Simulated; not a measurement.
`BCB(C)Cl` + `CC(C)N` → `BNC(C)C` + `CB(C)Cl`  (ligand exchange at a B–C bond)

Computed with an electronic-structure code on PBE0-D4/def2-TZVP structures; ΔE is electronic, products minus reactants. CCSD(T)/CBS is the MP2 limit (def2-TZVPP, def2-QZVPP) plus CCSD(T) − MP2 in def2-TZVPP, frozen cores. Functionals use def2-TZVPP. Each species was taken in one conformer, which may not be the lowest.

```csv
species,r2SCAN energy (Eh)
`BCB(C)Cl`,-590.30433
`CC(C)N`,-174.44850
`BNC(C)C`,-199.92057
`CB(C)Cl`,-564.88635
```

Work out ΔE.

ΔE = (-199.92057) + (-564.88635) − (-590.30433) − (-174.44850) = -0.05409 Eh = -1.47 eV. CCSD(T)/CBS gives -1.45 eV.

Largest T1 diagnostic among the species: 0.011.

Wall-clock times of runs on species here: CCSD(T)/def2-TZVPP single point (4 runs), 53 s to 11 min each. They ran on 4 threads of Arm Neoverse V1 or Arm Neoverse V2. Shared hosts; development build.
